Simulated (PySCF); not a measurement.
CH3Cd, charge +1, singlet, geometry from GFN2-xTB (such geometries of metal compounds can be far from the true shape) (core potentials on Cd).

The PySCF input:
```python
from pyscf import gto, scf, dft

mol = gto.M(
    atom='''
Cd   -0.24990741   -0.15685804   -0.19594938
C     1.26333355    0.79294976    0.99056455
H     1.79956127   -0.02050473    1.49205259
H     0.72593198    1.44551340    1.68777248
H     1.89006125    1.34647864    0.28235779
''',
    basis='def2-svp',
    ecp={'Cd': 'def2-svp'},
    charge=1,
    verbose=4,
)

mf = dft.RKS(mol)
mf.xc = 'r2scan'
mf.kernel()
```

Question: What does this run give for the Mulliken (on the basis functions themselves) charges in atom order, HOMO energy, total energy, nuclear repulsion energy, HOMO-LUMO gap, number of basis functions?

Answer: 
```yaml
Mulliken (on the basis functions themselves) charges in atom order: Cd1 0.80, C2 -0.28, H3 0.16, H4 0.16, H5 0.16
HOMO energy: -13.50 eV
total_energy: -207.3326 Eh
nuclear_repulsion_energy: 51.1119 Eh
HOMO-LUMO gap: 3.79 eV
number_of_basis_functions: 60
```
